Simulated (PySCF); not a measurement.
Intended: Cl$_{2}$Se, charge -1, doublet, geometry from GFN2-xTB (a state made from the parent by changing its charge; the spin is typed, not shown lowest), CAMB3LYP/6-31G, TDA (PySCF).

PySCF was given this input:
```python
from pyscf import gto, scf, dft, tdscf

mol = gto.Mole()
mol.atom = '''
    Se    0.144642    0.080171    0.831981
    Cl    0.987355    1.256571   -0.745873
    Cl   -1.276639   -1.416913   -0.918090
'''
mol.basis = '6-31g'
mol.charge = -1
mol.spin = 1
mol.verbose = 3
mol.build()

mf = dft.UKS(mol)
mf.xc = 'camb3lyp'
mf.kernel()
td = mf.TDA()
td.nstates = 5
td.max_cycle = 1
td.kernel()
td.analyze()
```

What the program printed (banner, timings and long lists left out):

```
converged SCF energy = -3321.73028972131  <S^2> = 0.75228056  2S+1 = 2.0022793
TD-SCF states [0, 1, 2, 3, 4] not converged.
Excitation energies (eV)
[1.57449516 2.16202047 2.30426846 2.69184116 3.02947222]

** Excitation energies and oscillator strengths **
Excited State   1:      1.57450 eV    787.45 nm  f=0.0000
Excited State   2:      2.16202 eV    573.46 nm  f=0.0005
Excited State   3:      2.30427 eV    538.06 nm  f=0.0000
Excited State   4:      2.69184 eV    460.59 nm  f=0.0037
Excited State   5:      3.02947 eV    409.26 nm  f=0.0007
```

Why isn't this the intended calculation, and what should change?

td.max_cycle is too small. The run doesn't converge: `TD-SCF states [0, 1, 2, 3, 4] not converged.`. Mend: leave the default.
```diff
 td.nstates = 5
-td.max_cycle = 1
 td.kernel()
```
In the mended run the excitation energies converge to 1.511, 1.974, 2.063, 2.613 and 2.792 eV; the ground-state SCF energy, -3321.73029 Eh, was already converged and doesn't change.
